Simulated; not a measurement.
Results of a calculation; reference values are marked as such.
The nuclear charge of the actinium ion Ac+ is varied continuously with 88 electrons held in [Rn] 7s2. Level of theory: Dirac Kohn-Sham, LDA (Slater exchange, Perdew-Wang correlation), spin-unpolarised, spherical densities, finite nucleus; Fermi nuclear charge, rms radius 5.6697 fm (a radial shooting solver on a logarithmic mesh with Libxc functionals). By the Hellmann-Feynman theorem dE/dZ = E(electron-nucleus)/Z, the electronic potential at the nucleus (averaged over a nucleus of fixed radius).

| Z | E (hartree) | E(electron-nucleus)/Z (hartree) | HOMO | e(HOMO) (eV) | <r> HOMO (bohr) |
|---|---|---|---|---|---|
| 88 | -25026.0374 | -727.084 | 7s1/2 | -3.416 | 4.689 |
| 88.5 | -25391.3310 | -734.096 | 7s1/2 | -6.248 | 4.240 |
| 89 | -25760.1407 | -741.149 | 7s1/2 | -9.451 | 3.914 |
| 89.5 | -26132.4878 | -748.246 | 7s1/2 | -12.977 | 3.660 |
| 90 | -26508.3949 | -755.390 | 7s1/2 | -16.798 | 3.452 |

The central difference of E at Z = 89 is -741.157 hartree, to compare with the third column; the second derivative is -14.1 hartree.

Cost: 5 timed runs behind this needed 0.16 to 0.18 s of wall time each (median 0.17 s), on one thread (processor not recorded).
